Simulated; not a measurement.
The numbers below are computed, except where a source is named.
Spin polarisation of the 5f4 shell in Np. Start: [Rn] 5f(up 2, down 2) 6d(up 0.5, down 0.5) 7s2; electrons of 5f are moved from spin down to spin up, other shells keep equal spins. Level of theory: scalar-relativistic Kohn-Sham, PBE, spin-polarised, spherical densities, finite nucleus; Fermi nuclear charge, rms radius of each element as measured or else 0.836 A^(1/3) + 0.57 fm (a radial shooting solver on a logarithmic mesh with Libxc functionals).

moment (Bohr magnetons)  E - E(0) (eV)  e(5f up) (eV)  e(5f down) (eV)  6d down minus up (eV)  7s down minus up (eV)  6p down minus up (eV)
0                                0.000         -4.289           -4.289                  0.000                  0.000                  0.000
1                               -0.136         -4.547           -4.004                  0.147                  0.067                  0.426
2                               -0.543         -4.780           -3.695                  0.294                  0.134                  0.854
3                               -1.222         -4.986           -3.359                  0.442                  0.202                  1.283
4                               -2.171         -5.163           -2.995                  0.591                  0.272                  1.716

At moment 4 the spin-polarisation energy is -2.171 eV and the 5f exchange splitting 2.168 eV, that is 0.542 eV per Bohr magneton; E = -I m^2/4 would give I = 0.543 eV.

Time and hardware: 5 timed runs behind this took 0.34 to 0.36 s of wall time each (median 0.35 s), on one thread (processor not recorded).
